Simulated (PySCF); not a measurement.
A series of substituents X on one scaffold: ethynyl-X. Gas-phase values, no solvent. One relaxed conformer stands for each flexible species; it need not be the lowest. Strings in code marks are SMILES.

Delta-SCF ions had no search for a lower state. 

A: X = difluoromethyl (`FC(F)C#C`)
B: X = acetyl (`C#CC(C)=O`)
C: X = cyanomethyl
D: X = methoxy
E: X = silyl (`C#C[SiH3]`)
F: X = amino (`C(N)#C`)

Put the candidates in order of vertical ionisation energy (Delta-SCF), lowest first, for PBE-D3(BJ)/def2-TZVP // B3LYP-D3(BJ)/def2-TZVP run with PySCF.

F (8.93 eV), D (9.33 eV), B (9.85 eV), E (10.43 eV), C (10.60 eV), A (11.31 eV)
